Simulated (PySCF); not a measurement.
H6Al2O4, singlet, at the geometry of the source list. Base run: BLYP/STO-3G (PySCF).

Input for PySCF:
```python
from pyscf import gto, scf, dft

mol = gto.Mole()
mol.atom = '''
    Al    1.26630000   -0.06190000   -0.02220000
    Al   -1.27150000    0.06080000    0.02700000
    H    -0.05730000    1.22750000    0.02390000
    O     2.01580000   -0.00290000    1.43080000
    H     2.37770000    0.03930000    2.30090000
    O     1.95360000    0.01740000   -1.50510000
    H     2.25900000    0.03590000   -2.39800000
    H     0.05300000   -1.22380000   -0.00660000
    O    -1.97770000   -0.03540000    1.49980000
    H    -2.26760000   -0.07650000    2.39730000
    O    -2.01000000    0.01600000   -1.43230000
    H    -2.34130000    0.00360000   -2.31550000
'''
mol.basis = 'sto-3g'
mol.verbose = 5
mol.build()

mf = dft.RKS(mol)
mf.xc = 'blyp'
mf.kernel()
```

Variants of this job, named by their change:

```tsv
change	ΔE vs base (mEh)	fitting functions	dipole (D)
base	0.000	-	0.07
auxbasis = cc-pvtz-ri	-6.291	748	0.07
auxbasis = def2-universal-jkfit	-3.062	672	0.07
auxbasis = even-tempered beta=1.6	?	?	0.07
auxbasis = def2-universal-jfit	-4.018	364	0.07
auxbasis = cc-pvtz-jkfit	-0.610	738	0.07
auxbasis = def2-svp-ri	?	?	0.07
auxbasis = default (with mf = mf.density_fit())	-3.062	672	0.07
auxbasis = autoaux	?	?	0.07
auxbasis = even-tempered beta=2.0	-2.278	384	0.07
```

### Question
What belongs in the gaps?

### Answer

- auxbasis = even-tempered beta=1.6, ΔE vs base (mEh): -1.900
- auxbasis = even-tempered beta=1.6, fitting functions: 550
- auxbasis = def2-svp-ri, ΔE vs base (mEh): -62.514
- auxbasis = def2-svp-ri, fitting functions: 400
- auxbasis = autoaux, ΔE vs base (mEh): -2.076
- auxbasis = autoaux, fitting functions: 504

A fitting set is made for a task (jfit for Coulomb, jkfit for Coulomb and exchange, ri for correlation) and for a family of orbital bases.
